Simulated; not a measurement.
`BC(=O)CO` + `[CH3][GeH2][Cl]` → `B[CH2][GeH2][Cl]` + `O=CCO`  (formal exchange of groups at a B–C bond)

Program: an electronic-structure code. Geometries: PBE0-D4/def2-TZVP. ΔE: electronic, gas phase. CCSD(T)/CBS is the MP2 limit (def2-TZVPP, def2-QZVPP) plus CCSD(T) − MP2 in def2-TZVPP, frozen cores. DFT in def2-TZVPP. For Ge outer-core shells are correlated without core-valence functions, which leaves a few kJ/mol of doubt a bond. Scalar relativity is left out up to krypton. One conformer a species, not always the lowest. Close contacts that the SMILES don't draw, and that count in the energies: O···B 1.73 Å in `BC(=O)CO`.

`BC(=O)CO`:

```xyz
10

B    -0.446    1.073    0.359
C     0.043    0.379   -1.002
O     0.098    0.601   -2.177
C     0.510   -0.902   -0.283
O     0.209   -0.372    1.051
H     0.181    1.988    0.810
H    -1.628    1.051    0.585
H    -0.089   -1.787   -0.505
H     1.574   -1.128   -0.343
H    -0.452   -0.903    1.506
```

`[CH3][GeH2][Cl]`:

```xyz
8

C    -0.400   -0.975   -0.155
Ge    0.183    0.835    0.228
Cl    2.074    1.136   -0.781
H     0.340   -1.687    0.210
H    -0.520   -1.106   -1.230
H    -1.355   -1.171    0.336
H     0.453    1.069    1.722
H    -0.774    1.899   -0.329
```

`B[CH2][GeH2][Cl]`:

Cartesian coordinates in Å:
```
B 0.047 -1.615 0.223
C -0.050 -0.413 -0.726
Ge 0.010 1.206 0.395
Cl -0.138 2.876 -0.966
H -0.939 -2.090 0.709
H 1.114 -2.049 0.551
H 0.797 -0.280 -1.403
H -0.996 -0.312 -1.262
H 1.345 1.364 1.134
H -1.189 1.313 1.345
```

`O=CCO`:

```xyz
8

O     1.258    0.206   -1.161
C     0.302    0.671   -0.598
C    -0.455   -0.104    0.435
O     0.078   -1.368    0.636
H    -0.061    1.693   -0.819
H    -0.453    0.490    1.363
H    -1.506   -0.154    0.108
H     0.836   -1.435    0.036
```

```csv
level,ΔE (kJ/mol)
B97M-V,-12.4
CAM-B3LYP-D4,-10.4
LC-ωPBE,-2.9
CCSD/def2-TZVPP,-14.2
```

(1) What does CCSD(T)/CBS give? (An estimate is asked.)

Largest T1 diagnostic among the species: 0.014.

Results:

(1) Computed: -13.7 kJ/mol. The listed levels differ from it by 1.3, 3.3, 10.8, -0.5 kJ/mol.

At CCSD(T), def2-SVP lies +9.5 kJ/mol from the extrapolated value and def2-TZVPP +2.6 kJ/mol. From r2SCAN to r2SCAN0 (25 % exact exchange), in def2-TZVPP and without D4, ΔE moves by −3.2 kJ/mol. Leaving LDA and LC-ωPBE aside and taking each functional with its dispersion term where it has one, the values, not all of them listed here, spread over 15.6 kJ/mol, from BHLYP-D4 to PBE-D4. LDA lies +10.8 kJ/mol from PBE without D4.

CCSD(T)/CBS has its own doubt, a few kJ/mol and more with outer-core shells, so smaller differences from it don't rank the levels.

Wall times of runs on species here (8 to 10 atoms): PBE-D4/def2-TZVPP single point (4 runs), 1.9 to 3.6 s each; BHLYP-D4/def2-TZVPP single point (4 runs), 1.9 to 7 s each; CAM-B3LYP-D4/def2-TZVPP single point (4 runs), 2.4 to 8.5 s each; B97M-V/def2-TZVPP single point (4 runs), 7.5 to 16 s each; PBE0-D4/def2-TZVP relaxation (4 runs), 16 to 55 s each; PBE0-D4/def2-TZVP vibrational analysis (4 runs), 70 s to 11 min each. They ran on 2 to 4 threads of Arm Neoverse V1 or Arm Neoverse V2 (where recorded). Some hosts were shared, and the program was a development build.
